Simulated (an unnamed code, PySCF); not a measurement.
C2H4FNOSi. Atoms are numbered in the order given.

```xyz
10

O      2.8829    -1.1996    -0.4389
C      1.9491    -0.5575    -0.1437
N      0.9975     0.1004     0.1720
Si    -0.4176     1.0312     0.4810
C     -1.9454    -0.0841     0.3447
F     -2.0718    -0.5481    -0.9588
H     -0.3451     1.5842     1.8615
H     -0.5038     2.1268    -0.5185
H     -1.8677    -0.9474     1.0308
H     -2.8586     0.4759     0.6219
```
Charge 0, spin multiplicity 1.

The structure is a stationary point at B3LYP-D3(BJ)/def2-SVP. This is a generated structure with no PubChem entry under its InChIKey; it may be hypothetical. Other conformers were not sampled.

Vertical ionisation energy (IE) and electron affinity (EA) in eV. Rows of orbital energies are one-electron estimates. Where ΔSCF, EOM or ADC give a negative EA the extra electron is unbound and the value depends on the basis.

| level | IE | EA |
|---|---|---|
| −ε(HOMO), −ε(LUMO), B3LYP/def2-TZVP (PySCF) | 8.27 | 0.09 |
| −ε(HOMO), −ε(LUMO), PBE/def2-TZVP (PySCF) | 7.07 | 0.72 |
| ΔSCF, CAM-B3LYP/def2-SVPD (unnamed code), final states of multiplicity 2 and 2 | [?] | [?] |
| ΔSCF, PBE/def2-SVPD (unnamed code), final states of multiplicity 2 and 2 | 10.04 | -1.17 |

Some entries are withheld; supply them. (Estimate from the structure and the level; the computed values follow.)


- ΔSCF, CAM-B3LYP/def2-SVPD (unnamed code), final states of multiplicity 2 and 2, IE: 10.83
- ΔSCF, CAM-B3LYP/def2-SVPD (unnamed code), final states of multiplicity 2 and 2, EA: -1.44

What vertical singlet–triplet gap does ΔSCF give with CAM-B3LYP/def2-SVPD (unnamed code) and with PBE/def2-SVPD (unnamed code)? (The exact figures need the calculation; the answer reports its results.)

6.69 and 6.15 eV (triplet above singlet where positive).
